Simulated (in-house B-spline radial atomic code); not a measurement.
## Removing one electron from Rn24+

Closed shell [Kr] 4d10 4f14 5s2. Computed with a B-spline radial code for spherical atoms: Koopmans values of Dirac-Hartree-Fock plus a diagonal self-energy, in second order or with its direct term screened (direct RPA, with the hole-particle interaction, or full time-dependent Hartree-Fock), linearised in energy; no-pair Dirac-Coulomb Hamiltonian, finite nucleus. Shifts add to the Koopmans value (the ΔSCF shift is orbital relaxation alone); the final value takes TDHF screening with Breit and QED.

Command:
```bash
python run_mb.py task.json out
```
Settings (nuclear radius in fm, box in bohr, cutoff in hartree):
```
basis_form          2
Z                   86
core_configuration  [Kr] 4d10 4f14 5s2
rms_radius          5.6915
mass_number         222
speed_of_light      137.036
box_radius          4.145
lmax                7
intervals           58
virtual_cutoff      29584.0
```

Run time, properties included: 120 s on 1 thread of Arm Neoverse N1, with other jobs on the host.

Energies in eV:

```json
{"subshell": "5s1/2", "Koopmans": "743.00", "ΔSCF shift": "-0.477", "second order": "?", "direct RPA": "?", "hole-particle": "?", "TDHF": "?", "Breit + QED": "?", "final": "?"}
```

**Question.** What does the self-energy do to 5s1/2?

**Answer.** It shifts the removal energy by 3.190 eV in second order, 2.346 with direct RPA, 2.566 with the hole-particle term and 2.681 with TDHF screening (quasi-particle weight 0.993); Breit and QED add -1.235 eV. The final value is 744.45 eV, against 760 ± 40 eV (NIST, tabulated theory).
